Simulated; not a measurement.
O VIII, configuration 1s1.

All-electron calculation, non-relativistic Kohn-Sham, PBE, spin-unpolarised, spherical densities, point nucleus; without spin polarisation the odd electron is poorly described. Program: a radial shooting solver on a logarithmic mesh with Libxc functionals.

Energy parts (hartree):
total: -31.55194
kinetic: 31.53530
electron-nucleus: -63.53203
Hartree: 2.47535
exchange-correlation: -2.03057

Orbitals (lengths in bohr, moments of r in powers of bohr; <r^-3> diverges for s and p1/2; r(90%) holds 90 % of the orbital's charge):
| orbital | occ. | eigenvalue (hartree) | <r^4> | <r^-3> | r(90%) | <r^2> |
|---|---|---|---|---|---|---|
| 1s | 1 | -29.61491 | 0.005849 | - | 0.337 | 0.04811 |

The highest occupied level is 1s at -805.86 eV. The density falls to 0.001 e/bohr^3 at r = 0.76 bohr. Summed over all electrons, <r^2> = 0.04811 bohr^2, which gives a Langevin (diamagnetic) susceptibility term of -0.0381 x 10^-6 cm^3/mol. The electron density at the nucleus is 161.6 e/bohr^3. Virial ratio -V/T = 2.00053.

The calculation behind this took 0.02 s on one thread (processor not recorded).
